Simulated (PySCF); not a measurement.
Gas-phase reaction: Ge₂H₆ + 4 C₅H₆ (cyclopentadiene) → 2 Ge(CH₃)₄ + 3 C₄H₂

Computed with PySCF and rigid-rotor harmonic-oscillator thermochemistry at 1 bar. † marks an energy on the PBE0/def2-TZVP geometry and frequencies; other levels use their own. CCSD(T) freezes the core. All species are closed-shell singlets. Ge: all electrons, no relativistic terms. CCSD(T) isn't extrapolated to the basis-set limit.

| level | ΔH°(298 K), kJ |
|---|---|
| CCSD(T)/def2-SVP† | … |
| HF/def2-TZVP† | 468 |
| PBE/def2-SVP | … |
| PBE0/def2-TZVP | 578 |
| r2SCAN/def2-TZVP† | 509 |
| LDA/def2-TZVP† | … |

Task: Fill in the missing entries.

Result: 
- CCSD(T)/def2-SVP†, ΔH°(298 K), kJ: 560
- PBE/def2-SVP, ΔH°(298 K), kJ: 617
- LDA/def2-TZVP†, ΔH°(298 K), kJ: 691
